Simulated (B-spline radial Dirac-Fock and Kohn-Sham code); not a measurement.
**X-ray emission lines of Rn³⁴⁺**

System: the Rn³⁴⁺ ion, configuration [Kr] 4d10 4f6.

The run's input, task.json:

```json
{"items": [{
  "Z": 86,
  "q": 34,
  "cfg": [[1, 0, 2], [2, 0, 2], [2, 1, 6], [3, 0, 2], [3, 1, 6], [3, 2, 10], [4, 0, 2], [4, 1, 6], [4, 2, 10], [4, 3, 6]],
  "A": 222,
  "rrms": 5.6915,
  "do": ["binding"]
}]}
```

Command: `python xray_run.py task.json out`

The computed values come from an atomic code on a B-spline grid: Dirac-Fock (average of configuration) total-energy differences with a finite nucleus, the Breit interaction including its frequency dependence, and self-energy and vacuum-polarisation corrections. A line energy is the difference of two single-hole energies; the list is a selection of electric-dipole transitions between resolved j subshells. No correlation.

```csv
line,energy (eV),wavelength (Å)
Kβ2' (K-N3),97740.2,0.12685
Kβ2'' (K-N2),97563.9,0.12708
Kβ1 (K-M3),94882.7,0.13067
Kβ3 (K-M2),94256.2,0.13154
Kα1 (K-L3),83785.4,0.14798
Kα2 (K-L2),81066.2,0.15294
Lγ3 (L1-N3),17398.2,0.71263
Lγ2 (L1-N2),17222.0,0.71992
Lγ1 (L2-N4),16908.4,0.73327
Lγ5 (L2-N1),16353.1,0.75817
Lβ3 (L1-M3),14540.7,0.85267
Lβ1 (L2-M4),14332.9,0.86503
```
